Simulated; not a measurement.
Stepwise reaction of `C[CH2][Al]([CH3])[CH3]` with hydrogen, as a gas-phase model of exchange steps in deposition or etching. ΔE in kJ/mol; ΔG adds harmonic PBE0-D4 terms to CCSD(T)/CBS, at 1 bar.

Program: an electronic-structure code. Geometries: PBE0-D4/def2-TZVP. ΔE: electronic, gas phase. CCSD(T)/CBS is the MP2 limit (def2-TZVPP, def2-QZVPP) plus CCSD(T) − MP2 in def2-TZVPP, frozen cores. This one scheme is used for every species. Functionals use def2-TZVPP. B3LYP here is the variant with VWN-RPA as its local correlation; programs differ in this. One conformer a species, not always the lowest.

| step | reaction | PBE-D4 | B3LYP-D4 | ωB97M-V | CCSD(T)/CBS | ΔG(600 K) |
| --- | --- | --- | --- | --- | --- | --- |
| 1 | `C[CH2][Al]([CH3])[CH3]` + H₂ → `C[CH2][AlH][CH3]` + CH₄ | -22.3 | -27.7 | -25.0 | -23.9 | -5.4 |
| 2 | `C[CH2][AlH][CH3]` + H₂ → `C[CH2][AlH2]` + CH₄ | -20.4 | -26.3 | -23.5 | -23.0 | -12.5 |

Q: By hand: ΔE of the 2 steps together at CCSD(T)/CBS.

A: (-23.9) + (-23.0) = -46.9 kJ/mol, or -23.4 kJ/mol a step.

In ΔE the steps differ by no more than 0.9 kJ/mol. All are downhill at CCSD(T)/CBS. ΔG lies between -12.5 and -5.4 kJ/mol a step. PBE-D4 differs from CCSD(T)/CBS by 1.6 to 2.6 kJ/mol a step. Only this route is followed, and other bonds may react first. Isolated molecules leave out the surface, adducts and barriers. Largest T1 diagnostic: 0.009.

Wall times of runs on species here (2 to 16 atoms): PBE0-D4/def2-TZVPP single point (5 runs), 0.05 to 4.3 s each; PBE0-D4/def2-TZVP vibrational analysis (5 runs), 0.15 s to 4.8 min each. They ran on 2 to 4 threads of Arm Neoverse V1 or Intel Xeon at 2.8 GHz (where recorded). Some hosts were shared with other jobs. The program was a development build.
